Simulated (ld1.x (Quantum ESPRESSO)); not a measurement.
actinium (Ac), TM: configuration errors across variants

ld1.x (Quantum ESPRESSO) 7.5 input, shortened:

```
&input
   title='Ac', zed=89., rel=1, dft='PBE', iswitch=3,
   config='[Rn] 5f0 6d1 7s1 7p0'
 /
 &inputp
   pseudotype=2, tm=.true., lloc=-1, rcloc=1.90,
   nlcc=.false.
 /
4
7S  1  0   1.00   0.00  3.65  3.65  0.0
6P  2  1   6.00   0.00  3.25  3.25  0.0
6D  3  2   1.00   0.00  4.20  4.20  0.0
5F  4  3   0.00   0.00  2.20  2.20  0.0
 &test
   configts(1)='5f0 6p6 6d1 7s1 7p0'
 /
```

All-electron excitation energies from the reference (eV): (1) 5f0 6p6 6d1 7s2 7p0 -6.259; (2) 5f0 6p6 6d1 7s0 7p0 11.250; (3) 5f0 6p6 6d0 7s0 7p0 28.331; (4) 5f0 6p6 6d1.5 7s1.5 7p0 -5.400; (5) 5f1 6p6 6d1 7s0 7p0 3.968; (6) 5f0 6p6 6d1 7s0 7p2 -0.436; (7) 5f0 6p6 6d1 7s0 7p1 3.560.

Tests that are not counted but printed errors over 1 eV. “local potential all-electron potential smoothed inside 3.74 bohr (lloc = -1)”: 5f0 6p6 6d1 7s2 7p0 (solver errors, printed error -481 eV); 5f0 6p6 6d1.5 7s1.5 7p0 (solver errors, printed error -489 eV).

1 further variants failed, have other tests or too few solved ones, and are left out.

A true bound ghost makes a file unfit for plane-wave use even where its test errors are small: the radial tests pick states by their node count and pass the ghost by. Where a test does run into it, the solver fails or the error is huge.

Errors AE − PS in meV (a dash: test not solved or not reliable):

```csv
change,(1),(2),(3),(4),(5),(6),(7),bound ghosts
base,+25,+5.5,+73,+27,-51,+347,+277,s
wave 6d (bound): rc 4.20 bohr becomes 6d (bound): rc 5.46 bohr,+22,-2.1,+162,+29,-64,+345,+276,s
wave 5f (bound): rc 2.20 bohr becomes 5f (bound): rc 3.08 bohr,+25,+5.5,+73,+27,+43,+347,+277,s
wave 7s (bound): rc 3.65 bohr becomes 7s (bound): rc 5.02 bohr,+34,-18,-10,+42,+7.9,+342,+269,s
"all radii scaled by about 1.28 (s 4.68, p 4.16, d 5.38, f 2.82 bohr); local potential all-electron potential smoothed inside 2.44 bohr (lloc = -1)",+2.9,-13,+122,+10,+11,+176,+134,s
wave 6p (bound): rc 3.25 bohr becomes 6p (bound): rc 2.60 bohr,+24,+5.3,+67,+27,-72,+177,+139,s
local potential all-electron potential smoothed inside 3.74 bohr (lloc = -1),–,+4.7,+66,–,-105,-67,-48,s
local potential all-electron potential smoothed inside 2.05 bohr (lloc = -1),+9.9,+5.5,+73,+12,-58,+265,+208,s
local potential the d channel,-6.9,+5.4,+73,-11,-82,+152,+115,s
core correction a·sin(br)/r model core inside 1.74 bohr,+22,-5.6,+17,+25,-87,+336,+270,s
```

Q: Give the same row for: core correction a·sin(br)/r model core inside 0.90 bohr.

A: +22, -5.6, +16, +25, -95, +334, +268; bound ghosts: s.

Cost: 11 timed runs behind this needed 2.1 to 2.9 s of wall time each (median 2.5 s), on one thread (processor not recorded).
